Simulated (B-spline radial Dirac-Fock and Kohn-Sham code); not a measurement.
Form factor and incoherent scattering function of Ar²⁺

System: the Ar²⁺ ion in the configuration [Ne] 3s2 3p4.

Input of the calculation (task.json; shells as n, l, electrons):

```json
{"items": [{
  "Z": 18,
  "q": 2,
  "cfg": [[1, 0, 2], [2, 0, 2], [2, 1, 6], [3, 0, 2], [3, 1, 4]],
  "A": 40,
  "rrms": 3.4274,
  "do": ["scatter"],
  "s": [0.0, 0.05, 0.06, 0.07, 0.09, 0.11, 0.14, 0.17, 0.21, 0.26, 0.32, 0.4, 0.5, 0.61, 0.76, 0.94, 1.17, 1.44, 1.79, 2.21, 2.74, 3.39, 4.2],
  "pz": [0, 0.1, 0.14, 0.21, 0.3, 0.43, 0.61, 0.88, 1.3, 1.8, 2.6, 3.8, 5.4, 7.8, 11.0, 16.0, 23.0, 33.0, 48.0, 68.0, 98.0],
  "hv_scatter": [1000, 5000, 10000, 17479.3, 30000, 100000, 200000, 1000000]
}]}
```

Launch: `python xray_run.py task.json out`

Level of theory: Dirac-Fock orbitals of the configuration average with a finite nucleus; a radial finite-basis atomic code. f₀ is the Fourier transform of the spherical electron density, S the Waller-Hartree incoherent function, and s = sin θ/λ. The electron scattering factor follows from the Mott-Bethe formula f_e = 0.023934 Å⁻¹·(Z − f₀)/s².

```csv
s (Å⁻¹),f₀,S,f_e (Å)
0,16.000,0.000,–
0.05,15.717,0.353,21.861
0.06,15.595,0.501,15.987
0.07,15.455,0.670,12.431
0.09,15.121,1.062,8.506
0.11,14.727,1.510,6.474
0.14,14.050,2.242,4.823
0.17,13.311,2.993,3.883
0.21,12.300,3.952,3.094
0.26,11.101,5.015,2.443
0.32,9.873,6.064,1.900
0.4,8.646,7.140,1.399
0.5,7.617,8.152,0.994
0.61,6.813,9.060,0.720
0.76,5.868,10.153,0.503
0.94,4.786,11.289,0.358
1.17,3.586,12.424,0.252
1.44,2.586,13.332,0.178
1.79,1.855,14.040,0.121
2.21,1.450,14.542,0.081
2.74,1.209,14.962,0.054
3.39,1.007,15.328,0.035
4.2,0.785,15.625,0.023
```

f₀ starts at the number of electrons, 16, and has fallen to half at s ≈ 0.46 Å⁻¹. The sum of ⟨r²⟩ over the electrons is 15.70 bohr². For an ion f_e diverges as s goes to zero, because of the net charge.
